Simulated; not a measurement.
Dispersion coefficients C6 (hartree bohr^6) between ground-configuration atoms and ions, from the Casimir-Polder integral (3/pi) of alpha_A(iw) alpha_B(iw). Calculated with a radial shooting solver on a logarithmic mesh with Libxc functionals: non-relativistic Kohn-Sham, LDA (Slater exchange, Perdew-Wang correlation), spin-polarised, spherical densities, point nucleus. Response by self-consistent Sternheimer equations with the Hartree and adiabatic LDA kernel.

C6,He,Li+,Be2+,B3+,C4+,N5+,O6+,F7+,Ne8+
He,1.866,,,,,,,,
Li+,0.3662,0.09117,,,,,,,
Be2+,0.1126,0.03212,0.01254,,,,,,
B3+,0.04476,0.01382,0.005798,0.002840,,,,,
C4+,0.02103,0.006819,0.003007,0.001540,0.0008665,,,,
N5+,0.01110,0.003717,0.001698,0.0008993,0.0005212,0.0003212,,,
O6+,0.006387,0.002186,0.001024,0.0005560,0.0003296,0.0002071,0.0001356,,
F7+,0.003925,0.001364,0.0006503,0.0003597,0.0002170,0.0001385,0.00009201,0.00006328,
Ne8+,0.002541,0.0008923,0.0004312,0.0002419,0.0001480,0.00009570,0.00006445,0.00004493,0.00003234

Static polarisabilities (bohr^3): He ([He]) 1.659, Li+ ([He]) 0.2150, Be2+ ([He]) 0.05667, B3+ ([He]) 0.02094, C4+ ([He]) 0.009450, N5+ ([He]) 0.004870, O6+ ([He]) 0.002759, F7+ ([He]) 0.001678, Ne8+ ([He]) 0.001078. The combination rule 2 Ca Cb / ((alpha_b/alpha_a) Ca + (alpha_a/alpha_b) Cb) gives 0.0002372 for Ne8+-B3+, against 0.0002419 from the integral.

Run times: 9 timed runs behind this took 0.1 to 3.5 s of wall time each (median 0.1 s), on one thread (processor not recorded).
